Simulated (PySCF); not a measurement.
**`C(C(F)(F)F)C(Cl)(Cl)Cl`, C3H2Cl3F3**

Geometry:
| atom | x (Å) | y (Å) | z (Å) |
| --- | --- | --- | --- |
| F1 | -1.452 | -0.358 | 1.423 |
| C2 | -1.239 | -0.541 | 0.124 |
| F3 | -1.675 | -1.768 | -0.188 |
| F4 | -1.992 | 0.330 | -0.541 |
| C5 | 0.229 | -0.461 | -0.257 |
| C6 | 1.012 | 0.808 | 0.050 |
| Cl7 | 2.666 | 0.562 | -0.581 |
| Cl8 | 0.303 | 2.224 | -0.750 |
| Cl9 | 1.112 | 1.105 | 1.797 |
| H10 | 0.287 | -0.636 | -1.340 |
| H11 | 0.739 | -1.295 | 0.246 |

The calculation used PySCF, TDDFT CAM-B3LYP/aug-cc-pVDZ excited states, vertical, gas phase. Geometry: PBE0-D3(BJ)/def2-SVP.

Problem. How strongly do the lowest singlets absorb one photon, and two photons of half the energy?

Solution. δ for parallel linear polarisation; σ at the peak of a Lorentzian of half width 0.1 eV, single beam; Ω is circular over linear.
| state | E (eV) | f | photon λ (nm) | δ (au) | σ (GM) | Ω | main |
| --- | --- | --- | --- | --- | --- | --- | --- |
| S1 | 6.44 | 0.000 | 385 | 0.24 | 0.00 | 1.50 | HOMO→LUMO 0.86 |
| S2 | 6.83 | 0.013 | 363 | 0.43 | 0.01 | 1.32 | HOMO−2→LUMO 0.69 |
| S3 | 6.85 | 0.013 | 362 | 0.14 | 0.00 | 1.48 | HOMO−1→LUMO 0.74 |
| S4 | 7.08 | 0.004 | 350 | 3.47 | 0.06 | 0.01 | HOMO−3→LUMO 0.64 |
| S5 | 7.24 | 0.006 | 342 | 4.61 | 0.09 | 1.50 | HOMO→LUMO+3 0.23, HOMO−5→LUMO 0.21 |
| S6 | 7.39 | 0.008 | 336 | 4.51 | 0.09 | 1.38 | HOMO−4→LUMO 0.26, HOMO→LUMO+2 0.17 |

Cost: the PySCF run behind this (11 atoms in its input) needed 73 s of wall time on one thread of Arm Neoverse V1. The host was shared, so the time is rough.
